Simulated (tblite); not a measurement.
Record of a relaxation.

Compound: C5H9GaOS2.
SMILES with atom numbers: `[CH3:1][CH:2]([CH3:3])[O:4][Ga:5]1[S:6][CH:7]=[CH:8][S:9]1` (hydrogens: H10, H11, H12 on C1; H13 on C2; H14, H15, H16 on C3; H17 on C7; H18 on C8)

Computed with GFN2-xTB (tblite), gas phase: L-BFGS steps from a force-field or distance-geometry start until the largest atomic force falls under 0.01 eV/Å. 6 of its 158 geometries are shown.

Step 0: E = -736.1368 eV, largest atomic force 5.334 eV/Å
```
atom  x, y, z in Å  |  force x, y, z in eV/Å
C1     -2.360    0.739   -1.168   -0.601   0.370  -0.832
C2     -1.546   -0.181   -0.284   -0.919   0.660   0.303
C3     -2.443   -0.797    0.741   -1.398  -0.684   1.263
O4     -0.547    0.533    0.384    1.650  -0.764  -0.560
Ga5     1.034   -0.327   -0.268    0.194   1.942   1.218
S6      2.412   -0.412   -2.092    1.007  -0.832  -0.663
C7      3.940   -0.269   -1.159   -0.538  -2.625  -3.623
C8      3.930    0.504   -0.143    2.071   2.594   4.176
S9      2.592    1.447    0.433    0.191  -0.512   0.390
H10    -1.881    1.738   -1.168   -0.441  -0.580  -0.272
H11    -3.401    0.809   -0.771    0.845   0.286  -0.487
H12    -2.397    0.281   -2.186   -0.073   0.777   0.610
H13    -1.091   -0.947   -0.907   -0.060  -0.701  -0.491
H14    -2.422   -0.193    1.684   -0.067  -0.334  -0.902
H15    -2.067   -1.793    1.010   -0.335   0.102  -0.005
H16    -3.517   -0.847    0.377    1.306  -0.277   0.541
H17     4.832   -0.854   -1.484   -1.100   0.437   0.111
H18     4.924    0.574    0.462   -1.732   0.138  -0.778
```

Step 31: E = -737.9371 eV, largest atomic force 0.184 eV/Å
```
atom  x, y, z in Å  |  force x, y, z in eV/Å
C1     -2.434    0.775   -1.178   -0.034   0.071  -0.029
C2     -1.698   -0.352   -0.437   -0.110   0.055   0.058
C3     -2.497   -0.820    0.779   -0.084  -0.033   0.013
O4     -0.443    0.116    0.038    0.075   0.034  -0.010
Ga5     1.247    0.226   -0.268    0.061   0.005  -0.006
S6      2.462   -0.777   -1.899   -0.052  -0.057   0.007
C7      3.950   -0.276   -1.117   -0.011  -0.007  -0.005
C8      4.104    0.542   -0.075    0.025  -0.105  -0.050
S9      2.855    1.327    0.884   -0.109   0.026  -0.003
H10    -1.875    1.704   -1.087    0.060  -0.011   0.052
H11    -3.418    0.941   -0.746   -0.015  -0.023  -0.030
H12    -2.547    0.556   -2.236    0.016  -0.057   0.009
H13    -1.528   -1.196   -1.125   -0.073   0.043   0.128
H14    -2.581   -0.003    1.496    0.041  -0.055  -0.074
H15    -2.015   -1.665    1.270    0.057   0.077  -0.067
H16    -3.494   -1.121    0.466   -0.014  -0.044   0.000
H17     4.806   -0.734   -1.579    0.162   0.050  -0.071
H18     5.098    0.762    0.274    0.004   0.033   0.078
```

Step 63: E = -738.0347 eV, largest atomic force 0.170 eV/Å
```
atom  x, y, z in Å  |  force x, y, z in eV/Å
C1     -2.458    0.837   -1.142   -0.045   0.058  -0.047
C2     -1.795   -0.377   -0.507    0.035   0.072  -0.012
C3     -2.425   -0.690    0.844    0.020  -0.013   0.014
O4     -0.417   -0.106   -0.331    0.011  -0.043   0.030
Ga5     1.268   -0.147   -0.505   -0.007  -0.006   0.085
S6      2.751   -1.165   -1.875   -0.009   0.018   0.007
C7      4.054   -0.267   -1.108    0.072   0.026  -0.004
C8      4.006    0.525   -0.035   -0.028   0.060  -0.006
S9      2.602    0.920    0.959    0.040   0.009  -0.074
H10    -2.082    1.742   -0.669   -0.045  -0.041   0.061
H11    -3.530    0.772   -0.991   -0.079   0.063  -0.122
H12    -2.233    0.892   -2.203   -0.011  -0.011  -0.053
H13    -1.897   -1.254   -1.160   -0.040   0.024  -0.007
H14    -2.555    0.211    1.435    0.058   0.099  -0.018
H15    -1.772   -1.362    1.392   -0.036  -0.154   0.063
H16    -3.393   -1.152    0.683   -0.050  -0.080   0.088
H17     4.979   -0.420   -1.639    0.105   0.055   0.061
H18     4.886    1.047    0.311    0.010  -0.135  -0.066
```

Step 94: E = -738.0947 eV, largest atomic force 0.055 eV/Å
```
atom  x, y, z in Å  |  force x, y, z in eV/Å
C1     -2.468    0.804   -1.150    0.012  -0.031   0.025
C2     -1.845   -0.441   -0.526   -0.051  -0.014   0.014
C3     -2.378   -0.675    0.883    0.001   0.004   0.021
O4     -0.433   -0.320   -0.493   -0.025  -0.009  -0.007
Ga5     1.236   -0.059   -0.508    0.021  -0.011  -0.004
S6      2.715   -1.007   -1.939   -0.013   0.019   0.013
C7      4.056   -0.245   -1.095    0.012  -0.011  -0.015
C8      4.015    0.562   -0.034   -0.004   0.000   0.003
S9      2.604    1.125    0.856   -0.017  -0.006  -0.004
H10    -2.317    1.661   -0.497    0.040   0.022  -0.014
H11    -3.534    0.650   -1.295    0.010   0.010  -0.014
H12    -1.998    1.001   -2.111   -0.018   0.028  -0.020
H13    -2.078   -1.311   -1.156   -0.009  -0.010   0.013
H14    -2.144    0.183    1.511    0.019  -0.008  -0.002
H15    -1.918   -1.560    1.315    0.016   0.001  -0.006
H16    -3.457   -0.813    0.858    0.013  -0.001  -0.018
H17     5.005   -0.502   -1.540    0.002   0.017   0.028
H18     4.931    0.953    0.380   -0.009   0.000  -0.014
```

Step 126: E = -738.1715 eV, largest atomic force 0.076 eV/Å
```
atom  x, y, z in Å  |  force x, y, z in eV/Å
C1     -2.222    0.836   -1.141   -0.018  -0.016  -0.036
C2     -1.911   -0.560   -0.612    0.001   0.007   0.005
C3     -2.106   -0.633    0.899   -0.014   0.000   0.012
O4     -0.596   -0.943   -0.961    0.003   0.061  -0.046
Ga5     1.025   -0.368   -0.713    0.008   0.008   0.021
S6      2.757   -1.037   -1.985    0.016  -0.012   0.003
C7      3.892   -0.128   -0.988   -0.011  -0.007  -0.021
C8      3.627    0.649    0.063   -0.006   0.004  -0.038
S9      2.058    1.018    0.765    0.003  -0.020   0.013
H10    -1.572    1.565   -0.650   -0.012  -0.022   0.012
H11    -3.263    1.092   -0.955    0.052   0.006   0.005
H12    -2.031    0.868   -2.213   -0.024   0.012   0.007
H13    -2.567   -1.288   -1.110   -0.008  -0.029   0.035
H14    -1.531    0.163    1.378    0.010  -0.047  -0.018
H15    -1.747   -1.595    1.264   -0.021   0.014   0.005
H16    -3.156   -0.524    1.157    0.019   0.020  -0.007
H17     4.909   -0.257   -1.326   -0.016   0.013   0.052
H18     4.428    1.148    0.584    0.018   0.007  -0.004
```

Step 157: E = -738.1821 eV, largest atomic force 0.009 eV/Å
```
atom  x, y, z in Å  |  force x, y, z in eV/Å
C1     -2.231    0.840   -1.145    0.000   0.003  -0.002
C2     -1.915   -0.562   -0.635    0.001   0.003  -0.002
C3     -2.034   -0.630    0.884    0.001  -0.001  -0.004
O4     -0.623   -0.955   -1.054   -0.005  -0.001  -0.004
Ga5     1.005   -0.421   -0.735    0.003  -0.001  -0.005
S6      2.785   -1.108   -1.931    0.003   0.000   0.002
C7      3.871   -0.123   -0.952    0.000   0.000   0.001
C8      3.568    0.668    0.078    0.000  -0.002  -0.001
S9      1.983    0.969    0.775    0.000   0.008   0.002
H10    -1.536    1.548   -0.688   -0.001   0.000  -0.004
H11    -3.250    1.122   -0.891    0.000  -0.006   0.002
H12    -2.108    0.875   -2.225   -0.004   0.005   0.000
H13    -2.606   -1.285   -1.093    0.004   0.002   0.003
H14    -1.320    0.068    1.328    0.003   0.003   0.004
H15    -1.801   -1.636    1.229    0.004  -0.002   0.001
H16    -3.039   -0.366    1.201   -0.006  -0.004   0.005
H17     4.896   -0.211   -1.275    0.000  -0.004   0.003
H18     4.345    1.215    0.586   -0.003  -0.002  -0.002
```

Q: Summarise the path.

A: The energy falls by 197.34 kJ/mol from step 0 to step 157; nine tenths of that is first reached at step 48. It rises by more than 0.2 meV at step 134. The largest force goes from 5.334 to 0.009 eV/Å. Among the bonds Ga5–S9 changes most, from 2.462 to 2.274 Å; the atoms move by 0.885 Å rms after alignment.

Q: Follow the three bonds and two angles with the largest change from start to end.

A: 
```json
{"step": "0", "E above end (kJ/mol)": "197.34", "largest force (eV/Å)": "5.334", "Ga5–S9 (Å)": "2.462", "O4–Ga5 (Å)": "1.915", "C8–H18 (Å)": "1.165", "O4–Ga5–S9 (°)": "95.8", "C2–O4–Ga5 (°)": "101.4"}
{"step": "7", "E above end (kJ/mol)": "61.13", "largest force (eV/Å)": "0.871", "Ga5–S9 (Å)": "2.202", "O4–Ga5 (Å)": "1.791", "C8–H18 (Å)": "1.082", "O4–Ga5–S9 (°)": "114.6", "C2–O4–Ga5 (°)": "126.3"}
{"step": "14", "E above end (kJ/mol)": "30.32", "largest force (eV/Å)": "0.242", "Ga5–S9 (Å)": "2.250", "O4–Ga5 (Å)": "1.722", "C8–H18 (Å)": "1.076", "O4–Ga5–S9 (°)": "128.7", "C2–O4–Ga5 (°)": "141.9"}
{"step": "20", "E above end (kJ/mol)": "27.57", "largest force (eV/Å)": "0.145", "Ga5–S9 (Å)": "2.259", "O4–Ga5 (Å)": "1.736", "C8–H18 (Å)": "1.077", "O4–Ga5–S9 (°)": "127.9", "C2–O4–Ga5 (°)": "139.4"}
{"step": "27", "E above end (kJ/mol)": "25.51", "largest force (eV/Å)": "0.189", "Ga5–S9 (Å)": "2.248", "O4–Ga5 (Å)": "1.728", "C8–H18 (Å)": "1.080", "O4–Ga5–S9 (°)": "128.8", "C2–O4–Ga5 (°)": "142.3"}
{"step": "34", "E above end (kJ/mol)": "22.39", "largest force (eV/Å)": "0.139", "Ga5–S9 (Å)": "2.259", "O4–Ga5 (Å)": "1.718", "C8–H18 (Å)": "1.079", "O4–Ga5–S9 (°)": "129.3", "C2–O4–Ga5 (°)": "148.4"}
{"step": "41", "E above end (kJ/mol)": "20.79", "largest force (eV/Å)": "0.125", "Ga5–S9 (Å)": "2.261", "O4–Ga5 (Å)": "1.717", "C8–H18 (Å)": "1.077", "O4–Ga5–S9 (°)": "129.0", "C2–O4–Ga5 (°)": "150.9"}
{"step": "48", "E above end (kJ/mol)": "19.72", "largest force (eV/Å)": "0.101", "Ga5–S9 (Å)": "2.256", "O4–Ga5 (Å)": "1.729", "C8–H18 (Å)": "1.078", "O4–Ga5–S9 (°)": "124.9", "C2–O4–Ga5 (°)": "149.0"}
{"step": "55", "E above end (kJ/mol)": "18.19", "largest force (eV/Å)": "0.130", "Ga5–S9 (Å)": "2.252", "O4–Ga5 (Å)": "1.716", "C8–H18 (Å)": "1.078", "O4–Ga5–S9 (°)": "121.5", "C2–O4–Ga5 (°)": "152.5"}
{"step": "61", "E above end (kJ/mol)": "15.21", "largest force (eV/Å)": "0.239", "Ga5–S9 (Å)": "2.247", "O4–Ga5 (Å)": "1.694", "C8–H18 (Å)": "1.082", "O4–Ga5–S9 (°)": "120.2", "C2–O4–Ga5 (°)": "161.3"}
{"step": "68", "E above end (kJ/mol)": "11.73", "largest force (eV/Å)": "0.169", "Ga5–S9 (Å)": "2.245", "O4–Ga5 (Å)": "1.688", "C8–H18 (Å)": "1.076", "O4–Ga5–S9 (°)": "122.2", "C2–O4–Ga5 (°)": "165.4"}
{"step": "75", "E above end (kJ/mol)": "9.72", "largest force (eV/Å)": "0.105", "Ga5–S9 (Å)": "2.254", "O4–Ga5 (Å)": "1.690", "C8–H18 (Å)": "1.076", "O4–Ga5–S9 (°)": "123.4", "C2–O4–Ga5 (°)": "167.3"}
{"step": "82", "E above end (kJ/mol)": "8.67", "largest force (eV/Å)": "0.047", "Ga5–S9 (Å)": "2.259", "O4–Ga5 (Å)": "1.688", "C8–H18 (Å)": "1.079", "O4–Ga5–S9 (°)": "128.0", "C2–O4–Ga5 (°)": "174.8"}
{"step": "89", "E above end (kJ/mol)": "8.55", "largest force (eV/Å)": "0.024", "Ga5–S9 (Å)": "2.262", "O4–Ga5 (Å)": "1.689", "C8–H18 (Å)": "1.078", "O4–Ga5–S9 (°)": "130.5", "C2–O4–Ga5 (°)": "176.7"}
{"step": "96", "E above end (kJ/mol)": "8.30", "largest force (eV/Å)": "0.058", "Ga5–S9 (Å)": "2.268", "O4–Ga5 (Å)": "1.693", "C8–H18 (Å)": "1.079", "O4–Ga5–S9 (°)": "132.4", "C2–O4–Ga5 (°)": "173.5"}
{"step": "102", "E above end (kJ/mol)": "7.75", "largest force (eV/Å)": "0.068", "Ga5–S9 (Å)": "2.262", "O4–Ga5 (Å)": "1.693", "C8–H18 (Å)": "1.078", "O4–Ga5–S9 (°)": "130.0", "C2–O4–Ga5 (°)": "170.2"}
{"step": "109", "E above end (kJ/mol)": "6.21", "largest force (eV/Å)": "0.195", "Ga5–S9 (Å)": "2.283", "O4–Ga5 (Å)": "1.715", "C8–H18 (Å)": "1.077", "O4–Ga5–S9 (°)": "134.6", "C2–O4–Ga5 (°)": "158.8"}
{"step": "116", "E above end (kJ/mol)": "3.13", "largest force (eV/Å)": "0.196", "Ga5–S9 (Å)": "2.280", "O4–Ga5 (Å)": "1.722", "C8–H18 (Å)": "1.079", "O4–Ga5–S9 (°)": "139.3", "C2–O4–Ga5 (°)": "149.7"}
{"step": "123", "E above end (kJ/mol)": "1.58", "largest force (eV/Å)": "0.118", "Ga5–S9 (Å)": "2.279", "O4–Ga5 (Å)": "1.730", "C8–H18 (Å)": "1.080", "O4–Ga5–S9 (°)": "137.3", "C2–O4–Ga5 (°)": "142.0"}
{"step": "130", "E above end (kJ/mol)": "0.75", "largest force (eV/Å)": "0.066", "Ga5–S9 (Å)": "2.271", "O4–Ga5 (Å)": "1.742", "C8–H18 (Å)": "1.080", "O4–Ga5–S9 (°)": "134.7", "C2–O4–Ga5 (°)": "136.4"}
{"step": "137", "E above end (kJ/mol)": "0.43", "largest force (eV/Å)": "0.042", "Ga5–S9 (Å)": "2.274", "O4–Ga5 (Å)": "1.744", "C8–H18 (Å)": "1.078", "O4–Ga5–S9 (°)": "134.5", "C2–O4–Ga5 (°)": "134.6"}
{"step": "143", "E above end (kJ/mol)": "0.28", "largest force (eV/Å)": "0.037", "Ga5–S9 (Å)": "2.273", "O4–Ga5 (Å)": "1.744", "C8–H18 (Å)": "1.078", "O4–Ga5–S9 (°)": "134.7", "C2–O4–Ga5 (°)": "135.2"}
{"step": "150", "E above end (kJ/mol)": "0.08", "largest force (eV/Å)": "0.029", "Ga5–S9 (Å)": "2.274", "O4–Ga5 (Å)": "1.744", "C8–H18 (Å)": "1.078", "O4–Ga5–S9 (°)": "134.9", "C2–O4–Ga5 (°)": "134.7"}
{"step": "157", "E above end (kJ/mol)": "0.00", "largest force (eV/Å)": "0.009", "Ga5–S9 (Å)": "2.274", "O4–Ga5 (Å)": "1.743", "C8–H18 (Å)": "1.078", "O4–Ga5–S9 (°)": "135.3", "C2–O4–Ga5 (°)": "135.6"}
```

The cost below is that of the whole relaxation. On Arm Neoverse N1, one thread (shared host), this took 2.8 s of wall time.
